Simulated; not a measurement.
Values are calculated unless marked as measured or tabulated.
Task: Coulomb parameter of the 5d shell of the rhenium ion Re+ in the model configuration [Xe] 4f14 5d4 6s1 6p1, as a second difference U = [E(n + 0.5) + E(n - 0.5) - 2 E(n)] / (0.5)^2 with all orbitals relaxed. "Bare": the charge of the atom changes with n. "Screened": the 6p shell takes up the change at fixed total charge, which measures U(5d,5d) + U(6p,6p) - 2 U(5d,6p). Code: a radial shooting solver on a logarithmic mesh with Libxc functionals. Model: scalar-relativistic Kohn-Sham, PBE, spin-unpolarised, spherical densities, point nucleus. Estimate both.

Result: U(bare) = 10.207 eV, U(screened by 6p) = 1.985 eV, against the Slater integral F0(5d,5d) = 13.987 eV with frozen orbitals.

Time and hardware: 5 timed runs behind this needed 0.23 to 0.24 s of wall time each (median 0.23 s), on one thread (processor not recorded).
